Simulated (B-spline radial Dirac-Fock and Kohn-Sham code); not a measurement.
# X-ray scattering factor of No⁵⁶⁺

System: No⁵⁶⁺ in the configuration [Kr] 4d10.

Input file task.json (cfg lists n, l and occupation; rrms is the nuclear radius in fm):

```json
{"items": [{
  "Z": 102,
  "q": 56,
  "cfg": [[1, 0, 2], [2, 0, 2], [2, 1, 6], [3, 0, 2], [3, 1, 6], [3, 2, 10], [4, 0, 2], [4, 1, 6], [4, 2, 10]],
  "A": 259,
  "rrms": 5.8989,
  "do": ["scatter"],
  "s": [0.0, 0.05, 0.1, 0.15, 0.2, 0.25, 0.3, 0.35, 0.4, 0.45, 0.5, 0.6, 0.7, 0.8, 0.9, 1.0, 1.1, 1.2, 1.4, 1.6, 1.8, 2.0, 2.5, 3.0, 3.5, 4.0, 5.0, 6.0],
  "pz": [0, 0.1, 0.2, 0.3, 0.4, 0.5, 0.6, 0.8, 1.0, 1.2, 1.4, 1.6, 1.8, 2.0, 2.5, 3.0, 4.0, 5.0, 7.0, 10.0, 15.0, 20.0, 30.0, 40.0, 60.0, 100.0],
  "hv_scatter": [1000, 2000, 5000, 20000, 50000, 100000, 500000, 1000000]
}]}
```

Launch: `python xray_run.py task.json out`

The computed values come from a radial atomic solver: relativistic Hartree-Fock (Dirac-Fock) wave functions, averaged over the configuration. f₀ is the Fourier transform of the spherical electron density, S the Waller-Hartree incoherent function, and s = sin θ/λ. The electron scattering factor follows from the Mott-Bethe formula f_e = 0.023934 Å⁻¹·(Z − f₀)/s².

| s (Å⁻¹) | f₀ | S | f_e (Å) |
| --- | --- | --- | --- |
| 0 | 46.000 | 0.000 | – |
| 0.05 | 45.966 | 0.028 | 536.448 |
| 0.1 | 45.864 | 0.112 | 134.357 |
| 0.15 | 45.694 | 0.251 | 59.894 |
| 0.2 | 45.459 | 0.443 | 33.832 |
| 0.25 | 45.158 | 0.686 | 21.767 |
| 0.3 | 44.796 | 0.978 | 15.213 |
| 0.35 | 44.373 | 1.315 | 11.259 |
| 0.4 | 43.893 | 1.693 | 8.692 |
| 0.45 | 43.359 | 2.110 | 6.931 |
| 0.5 | 42.774 | 2.560 | 5.670 |
| 0.6 | 41.467 | 3.546 | 4.024 |
| 0.7 | 40.006 | 4.618 | 3.028 |
| 0.8 | 38.424 | 5.744 | 2.378 |
| 0.9 | 36.757 | 6.897 | 1.928 |
| 1 | 35.039 | 8.055 | 1.603 |
| 1.1 | 33.304 | 9.202 | 1.359 |
| 1.2 | 31.581 | 10.326 | 1.170 |
| 1.4 | 28.274 | 12.484 | 0.900 |
| 1.6 | 25.281 | 14.519 | 0.717 |
| 1.8 | 22.690 | 16.441 | 0.586 |
| 2 | 20.525 | 18.264 | 0.488 |
| 2.5 | 16.725 | 22.371 | 0.327 |
| 3 | 14.372 | 25.720 | 0.233 |
| 3.5 | 12.555 | 28.325 | 0.175 |
| 4 | 10.878 | 30.378 | 0.136 |
| 5 | 7.980 | 33.529 | 0.090 |
| 6 | 6.116 | 35.927 | 0.064 |

f₀ starts at the number of electrons, 46, and has fallen to half at s ≈ 1.78 Å⁻¹. The sum of ⟨r²⟩ over the electrons is 1.854 bohr². For an ion f_e diverges as s goes to zero, because of the net charge.
